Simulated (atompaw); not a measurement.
## plutonium: PAW (atompaw) pseudisation with PBEsol, scalar-relativistic reference atom.

```
Element                 : plutonium (Pu)
Generator               : atompaw 4.2.0.5
Type                    : PAW
Functional              : PBEsol
Relativity              : scalar-relativistic
Frozen core             : [Rn]
Valence charge          : 8
Reference configuration : 5f6 6d0 7s2 7p0
Partial waves           : 7s (bound): rc 3.00 bohr; 7s channel at -0.18 Ry: rc 3.00 bohr; 7p (bound, empty): rc 3.00 bohr; 7p channel at 1.2 Ry: rc 3.00 bohr; 6d (bound, empty): rc 3.00 bohr; 6d channel at 0.9 Ry: rc 3.00 bohr; 5f (bound): rc 3.00 bohr; 5f channel at 2.6 Ry: rc 3.00 bohr
Local potential         : bessel scheme, radius 2.20 bohr
Core correction         : smooth core density matched at 1.85 bohr
Augmentation charge     : sinc compensation charge, radius 2.40 bohr; PAW radius 3.00 bohr; waves and projectors: custom polynom gramschmidtortho
```

All-electron outer shells of the reference configuration (PBEsol, scalar-relativistic, ld1.x):

```
shell  level (eV)  outermost node (bohr)  outermost maximum (bohr)
   6s      -49.08                   0.75                      1.29
   6p      -22.41                   0.85                      1.56
   7s       -3.88                   1.69                      3.47
   5f       -2.00                   0.42                      0.99
   6d       -1.34                   1.03                      2.48
   7p       -0.93                   2.18                      5.11
```

(1) Estimate the cutoffs (Ry, on a coarse ladder) from which the occupation-weighted sum of valence levels, in a spherical-Bessel basis at the reference potential, stays within 10 and 1 mRy of its value at 400 Ry.

(2) What does a ghost test show?

(3) Is the overlap operator S = 1 + Σ q|β⟩⟨β| positive definite (Bessel basis up to 400 Ry)?

(4) Which valence shell sets the plane-wave cutoff?

Results:

(1) 15 Ry and 25 Ry.

(2) Ghost states, extra bound levels that the all-electron valence spectrum of the same l lacks: s at -52.4 eV, p at -22.3 eV. A true bound ghost makes a file unfit for plane-wave use.

(3) Yes: its lowest eigenvalue is 0.44 (s channel).

(4) 5f: its level needs 18 Ry to come within 1 mRy, against 6 Ry for 7s.

Run time: the atompaw run behind this took 23 s of wall time on one thread (processor not recorded).
